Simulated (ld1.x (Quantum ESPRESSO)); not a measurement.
# Building the ultrasoft potential for thorium (Th) (LDA (PZ), scalar-relativistic).

ld1.x (Quantum ESPRESSO) 7.5 input, shortened:

```
&input
   title='Th', zed=90., rel=1, dft='PZ', iswitch=3,
   config='[Rn] 5f0 6d2 7s0 7p0'
 /
 &inputp
   pseudotype=3, tm=.true., lloc=-1, rcloc=3.40,
   nlcc=.false.,
   which_augfun='PSQ', rmatch_augfun=0.50
 /
8
6S  1  0   2.00   0.00  2.15  2.95  0.0
7S  2  0   0.00   0.00  2.15  2.95  0.0
6P  2  1   6.00   0.00  2.60  2.80  0.0
7P  3  1   0.00   0.00  2.60  2.80  0.0
6D  3  2   2.00   0.00  3.30  3.65  0.0
6D  3  2   0.00  -0.70  3.30  3.65  0.0
5F  4  3   0.00   0.00  0.50  0.50  0.0
5F  4  3   0.00   2.45  0.50  0.50  0.0
 &test
   configts(1)='5f0 6s2 6p6 6d2 7s0 7p0'
 /
```

All-electron outer shells of the reference configuration (LDA (PZ), scalar-relativistic, ld1.x):

| shell | level (eV) | outermost node (bohr) | outermost maximum (bohr) |
| --- | --- | --- | --- |
| 5p | -203.66 | 0.42 | 0.73 |
| 5d | -104.06 | 0.44 | 0.84 |
| 6s | -59.16 | 0.81 | 1.40 |
| 6p | -36.37 | 0.92 | 1.67 |
| 5f | -16.90 | 0.46 | 1.15 |
| 7s | -15.30 | 1.80 | 3.24 |
| 6d | -15.11 | 1.12 | 2.34 |
| 7p | -10.40 | 2.20 | 4.06 |

Question: Does the generator finish with these settings?

Answer: No. ld1.x (Quantum ESPRESSO) 7.5 stopped with "compute_q_3bess: problem with the q_i coefficients": no Bessel wave vectors were found for the pseudised augmentation function at its matching radius. Before that it printed "qmax not found".

Time and hardware: the calculation behind this lasted 1.4 s of wall time on one thread (processor not recorded).
